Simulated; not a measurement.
Reactions of CH5NO2Sn (`O=C[NH][SnH2][OH]`).

Calculated with an electronic-structure code (gas phase, PBE0-D4/def2-TZVP geometries, no zero-point term in ΔE). CCSD(T)/CBS is the MP2 limit (def2-TZVPP, def2-QZVPP) plus CCSD(T) − MP2 in def2-TZVPP, frozen cores. This one scheme is used for every species. Elements past krypton have def2 core potentials. For Se, Sn outer-core shells are correlated without core-valence functions, which leaves a few kJ/mol of doubt a bond. Scalar relativity is left out up to krypton. Each species was taken in one conformer, which may not be the lowest.

Task: Order these by ΔE at CCSD(T)/CBS, lowest first. (Best estimate.)
A. `O=C[NH][SnH2][OH]` + `O=CO` → `O=COC=O` + `[NH2][SnH2][OH]`
B. `O=C[NH][SnH2][OH]` + NH₃ → `[NH2][SnH2][OH]` + `NC=O`
C. `O=C[NH][SnH2][OH]` + `CCS` → `CCSC=O` + `[NH2][SnH2][OH]`
D. `O=C[NH][SnH2][OH]` + H₂Se → `[OH][SnH2][SeH]` + `NC=O`
E. `O=C[NH][SnH2][OH]` + H₂O → `[OH][SnH2][OH]` + `NC=O`

Result: D (-0.50 eV), E (+0.12 eV), B (+0.44 eV), C (+0.56 eV), A (+1.08 eV).

Largest T1 diagnostic: 0.017, for `O=COC=O`.

Wall times of runs on species here (3 to 11 atoms): PBE0-D4/def2-TZVPP single point (12 runs), 0.2 to 3.4 s each; PBE0-D4/def2-TZVP vibrational analysis (11 runs), 0.8 s to 2.2 min each. They ran on 2 to 4 threads of various AMD EPYC, Arm Neoverse and Intel Xeon processors (where recorded). Some hosts were shared, and the program was a development build.
